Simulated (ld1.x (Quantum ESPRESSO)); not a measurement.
rubidium (Rb) PAW: all-electron and pseudo phase curves

rubidium, PAW, made with ld1.x (Quantum ESPRESSO) 7.5 (LDA (PZ), fully relativistic). Core [Ar] 3d10 4s2, reference 4p6 4d0 5s0 5p0 (charge +1). Waves: 5s (bound, empty): rcut 2.20, rcutus 2.95 bohr; 5s channel at 1.25 Ry: rcut 2.20, rcutus 2.95 bohr; 4p (bound): rcut 2.95, rcutus 3.65 bohr; 5p (bound, empty): rcut 2.95, rcutus 3.65 bohr; 4d (bound, empty): rcut 3.95, rcutus 4.75 bohr; 4d channel at 0.75 Ry: rcut 3.95, rcutus 4.75 bohr. Local part: all-electron potential smoothed inside 2.75 bohr (lloc = -1). Core correction: Bessel-smoothed model core inside 2.20 bohr. Augmentation charge: BESSEL, radius 2.25 bohr.

Open shells are filled in proportion to 2j + 1 (rel_dist='average').

The phase is arctan(r·u′/u) with u = r·R(r), unwrapped; energies in Ry, scanned from -4 to 5 Ry. A pole is an energy at which the radial function vanishes at the test radius. The pseudo phase is shifted by a multiple of π to meet the all-electron one at the reference energy, and phase errors are pseudo minus all-electron; the curves can meet again beyond the range given. Levels narrower than the energy grid can be missing from the lists of poles.

```json
{"channel": "s", "radius (bohr)": "5.12", "reference energy (Ry)": "-0.44", "poles, all-electron": "-0.15, 1.94", "poles, pseudo": "-0.16, 1.92", "unbroken range about the reference energy with phases within 0.05 rad": "below 0.6", "phase error 1 Ry above the reference energy (rad)": "-0.038"}
{"channel": "p1/2", "radius (bohr)": "5.12", "reference energy (Ry)": "-0.26", "poles, all-electron": "0.26, 2.44", "poles, pseudo": "0.23, 1.47, 4.49", "unbroken range about the reference energy with phases within 0.05 rad": "below 0.6", "phase error 1 Ry above the reference energy (rad)": "-0.173"}
{"channel": "p3/2", "radius (bohr)": "5.12", "reference energy (Ry)": "-0.26", "poles, all-electron": "-1.57, 0.28, 2.49", "poles, pseudo": "-1.57, 0.14, 1.43", "unbroken range about the reference energy with phases within 0.05 rad": "below 0.0", "phase error 1 Ry above the reference energy (rad)": "-2.719"}
{"channel": "d3/2", "radius (bohr)": "5.12", "reference energy (Ry)": "-0.28", "poles, all-electron": "-0.16, 1.21, 3.54", "poles, pseudo": "-0.16, 1.19, 3.50", "unbroken range about the reference energy with phases within 0.05 rad": "below 1.7", "phase error 1 Ry above the reference energy (rad)": "-0.000"}
{"channel": "d5/2", "radius (bohr)": "5.12", "reference energy (Ry)": "-0.28", "poles, all-electron": "-0.15, 1.22, 3.55", "poles, pseudo": "-0.15, 1.20, 3.50", "unbroken range about the reference energy with phases within 0.05 rad": "below 1.7", "phase error 1 Ry above the reference energy (rad)": "-0.000"}
```

The ghost test of this file was not conclusive.

Phases in the s channel:

| E (Ry) | all-electron | pseudo |
| --- | --- | --- |
| -4.00 | 1.466 | 1.466 |
| -3.52 | 1.458 | 1.458 |
| -3.04 | 1.448 | 1.448 |
| -2.56 | 1.435 | 1.434 |
| -2.08 | 1.414 | 1.414 |
| -1.60 | 1.381 | 1.381 |
| -1.12 | 1.308 | 1.307 |
| -0.64 | 0.828 | 0.822 |
| -0.16 | -1.565 | -1.570 |
| 0.32 | -1.814 | -1.833 |
| 0.80 | -3.369 | -3.432 |
| 1.28 | -4.549 | -4.550 |
| 1.76 | -4.684 | -4.685 |
| 2.24 | -4.756 | -4.761 |
| 2.72 | -4.845 | -4.861 |
| 3.20 | -5.209 | -5.428 |
| 3.68 | -7.547 | -7.607 |
| 4.16 | -7.757 | -7.768 |
| 4.64 | -7.820 | -7.823 |

The calculation behind this needed 11 s of wall time on one thread (processor not recorded).
